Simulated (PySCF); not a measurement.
Someone meant to run CCSD/STO-3G in PySCF on C$_{2}$H$_{4}$N, charge +1, singlet, geometry from GFN2-xTB.

The PySCF input:
```python
from pyscf import gto, scf, cc

mol = gto.M(
    atom='''
C     0.00334141    0.00125523   -1.23755640
C    -0.00040118   -0.00015071    0.14858327
N    -0.00350170   -0.00131545    1.29692576
H     0.89303023   -0.51610608   -1.61269688
H    -0.88835179   -0.50910325   -1.61749951
H    -0.00620750   -0.00233191    2.29907192
''',
    basis='sto-3g',
    charge=1,
    verbose=4,
)

mf = scf.RHF(mol)
mf.kernel()

mycc = cc.CCSD(mf)
mycc.kernel()
print('E(CCSD) = %.10f' % mycc.e_tot)
```

It wrote (shortened):

```
Traceback (most recent call last):
  File "input.py", line 3, in <module>
  File "site-packages/pyscf/gto/mole.py", line 119, in M
  File "site-packages/pyscf/gto/mole.py", line 2604, in build
  File "site-packages/pyscf/gto/mole.py", line 2392, in nelec
RuntimeError: Electron number 21 and spin 0 are not consistent
Note mol.spin = 2S = Nalpha - Nbeta, not 2S+1
```

Q: What went wrong, and how is it mended?

A: The line of atom 4 (H) was lost. The program stops before any SCF cycle: `RuntimeError: Electron number 21 and spin 0 are not consistent`. Mend: put the missing hydrogen line back.
```diff
+H     0.00839961    1.03012222   -1.61351707
```
The mended run converges to -130.83577 Eh.
